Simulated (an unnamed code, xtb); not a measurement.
Two isomers of C2H2FZn

We compare X, the doublet with the links of `F/C=[CH]\[Zn]`, with Y, the doublet with the links of `F/C=[CH]/[Zn]`. Both are isolated molecules in the gas phase, relaxed with PBE0-D3(BJ)/def2-SVP.

Q: Estimate which is lower in electronic energy at CCSD(T)/def2-SVP, and by roughly how much.

A: The CCSD(T)/def2-SVP calculation puts structure X lower, by 1.41 kcal/mol.

Level by level:

```
               level              geometry  E(Y) − E(X) (kcal/mol)  departure from the last row (kcal/mol)  job, with rough time for the two
PBE0-D3(BJ)/def2-SVP  PBE0-D3(BJ)/def2-SVP                     +1.17                                   −0.23                optimisation, 69 s
         HF/def2-SVP  PBE0-D3(BJ)/def2-SVP                     +1.97                                   +0.56           part of the CCSD(T) run
        MP2/def2-SVP  PBE0-D3(BJ)/def2-SVP                     +1.44                                   +0.03           part of the CCSD(T) run
    CCSD(T)/def2-SVP  PBE0-D3(BJ)/def2-SVP                     +1.41                                                        single point, 51 s
```

As drawn, both hold the same kinds of bond in the same numbers.

None of the levels shown reverses the order. The largest departure from CCSD(T)/def2-SVP is that of HF/def2-SVP, 0.56 kcal/mol. Levels run at GFN2-xTB geometries aren't shown.

With harmonic frequencies from PBE0-D3(BJ)/def2-SVP (ideal gas, rigid rotor, one conformer each, 298.15 K, 1 atm): the zero-point term adds −0.06 kcal/mol; ΔH is +1.44 and ΔG +1.48 kcal/mol.

Open shells are spin-unrestricted. The correlated steps freeze 8 core orbitals; the last core shell of Zn is correlated, in a basis made for valence electrons. Run with the unnamed code; the last row on 1 thread of Intel(R) Xeon(R) 6975P-C (Granite Rapids) on a shared host.

Time and hardware: 14 timed runs behind this (inputs of 6 atoms), on one thread of Intel Xeon 6975P-C (Granite Rapids). The machines were shared, so the times are rough. The unnamed code was a development build.
